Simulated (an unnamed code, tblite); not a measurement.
Cost and result up the ladder for Pt(nbd)Cl2 (C₇H₈Cl₂Pt) (18 atoms). Charge 0, multiplicity 1. Geometry: PBE-D4/def2-SVP.

| atom | x (Å) | y (Å) | z (Å) |
| --- | --- | --- | --- |
| Pt1 | 0.884 | 1.501 | 0.300 |
| C2 | -0.267 | 0.535 | -1.250 |
| C3 | 0.917 | -0.209 | -1.018 |
| C4 | 0.553 | -1.269 | 0.052 |
| C5 | -0.923 | -1.568 | -0.314 |
| C6 | -1.345 | -0.076 | -0.321 |
| C7 | -0.809 | 0.393 | 1.054 |
| C8 | 0.375 | -0.351 | 1.287 |
| H9 | -0.467 | 1.204 | -2.099 |
| H10 | 1.815 | -0.229 | -1.651 |
| H11 | 1.255 | -2.112 | 0.165 |
| H12 | -1.034 | -2.054 | -1.305 |
| H13 | -1.449 | -2.163 | 0.461 |
| H14 | -2.393 | 0.179 | -0.552 |
| H15 | -1.383 | 0.964 | 1.798 |
| H16 | 0.899 | -0.469 | 2.246 |
| Cl17 | 1.302 | 2.761 | 2.202 |
| Cl18 | 2.068 | 2.963 | -1.056 |

The unnamed code on 4 threads of Intel Xeon 6975P-C on a shared host; xTB runs through tblite. Times are rough, summed over both states, and most runs start from the orbitals of an earlier one. No level here is sound enough to serve as a yardstick. The other state is a doublet.

In the def2 sets Pt takes a core potential; there is no spin–orbit coupling. The xTB rows come from tblite.

Raw xTB energies of ions are shifted by several eV.

```
                         level  functions  wall time  vertical IE (eV)
                       GFN2-xTB         63          –             12.74
                       GFN1-xTB         71          –             14.07
PBE-D4/def2-TZVP (with forces)        379       19 s              8.46
           r2SCAN-D4/def2-TZVP        379       36 s              8.59
```

Wall times with 18 atoms in the input: PBE-D4/def2-TZVP single point in the unnamed code (2 runs), 7.5 to 12 s each on 4 threads; r2SCAN-D4/def2-TZVP single point in the unnamed code (2 runs), 11 to 26 s each on 4 threads. They ran on Intel Xeon 6975P-C. The times give a sense of scale, and aren't a controlled comparison. The machines were shared, so the times are rough. The unnamed code was a development build.
